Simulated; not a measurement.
Reactions of `C[O][Ge][O]C`.

Calculated with an electronic-structure code (gas phase, PBE0-D4/def2-TZVP geometries, no zero-point term in ΔE). CBS: MP2 limit from def2 TZ/QZ plus the TZ coupled-cluster correction, frozen cores. This one scheme is used for every species. Functionals use def2-TZVPP. def2 core potentials past Kr. For Br, Ge, Hf outer-core shells are correlated without core-valence functions, which leaves a few kJ/mol of doubt a bond. Scalar relativity is left out up to krypton. Each species was taken in one conformer, which may not be the lowest.

| reaction | ωB97M-V (eV) | HF/CBS(def2) (eV) | B2PLYP (eV) |
| --- | --- | --- | --- |
| `C[O][Ge][O]C` + CH₃SH → `C[O][Ge][S]C` + CH₃OH | 0.02 | 0.11 | 0.02 |
| `C[O][Ge][O]C` + `FB(Br)Br` → `C[O][Ge][F]` + `COB(Br)Br` | -0.47 | -0.47 | -0.44 |
| `C[O][Ge][O]C` + H–F → `C[O][Ge][F]` + CH₃OH | -0.42 | -0.53 | -0.40 |
| `C[O][Ge][O]C` + `[NH2][Hf]([OH])([OH])[OH]` → `C[O][Hf]([NH2])([OH])[OH]` + `C[O][Ge][OH]` | -0.07 | -0.10 | -0.08 |
| `C[O][Ge][O]C` → `[GeH3][O]C1CO1` | 1.99 | 1.91 | 2.08 |
| `C[O][Ge][O]C` → `O=C(O)[CH2][GeH3]` | 0.31 | 0.21 | 0.37 |
| `C[O][Ge][O]C` + H₂O → `C[O][Ge][OH]` + CH₃OH | -0.01 | -0.05 | 0.00 |
| `C[O][Ge][O]C` + `C[Si](O)(O)F` → `CO[Si](C)(O)F` + `C[O][Ge][OH]` | -0.01 | -0.02 | 0.01 |
| `C[O][Ge][O]C` → `[CH3][GeH2][O]C=O` | -0.26 | -0.44 | -0.26 |
| `C[O][Ge][O]C` → `[CH3][GeH2][C](=O)O` | 0.36 | 0.37 | 0.39 |

Task: Give the CCSD(T)/CBS values in the same order. (An estimate is asked.)

Result: the program gave: -0.03, -0.45, -0.31, -0.07, 2.01, 0.32, 0.03, 0.00, -0.26, 0.37 eV.

Largest T1 diagnostic: 0.015, for `C[O][Ge][OH]`.

Wall-clock times of runs on species here (2 to 13 atoms): PBE0-D4/def2-TZVPP single point (18 runs), 0.15 to 6.5 s each on 2 to 4 threads, plus one NVIDIA H100 GPU for 2 of the runs; PBE0-D4/def2-TZVP vibrational analysis (13 runs), 0.8 s to 3.5 min each on 2 to 4 threads, plus one NVIDIA H100 GPU for 2 of the runs. They ran on various AMD EPYC, Arm Neoverse and Intel Xeon processors (where recorded). Some hosts and some GPUs were shared, so the times are rough. The program was a development build.
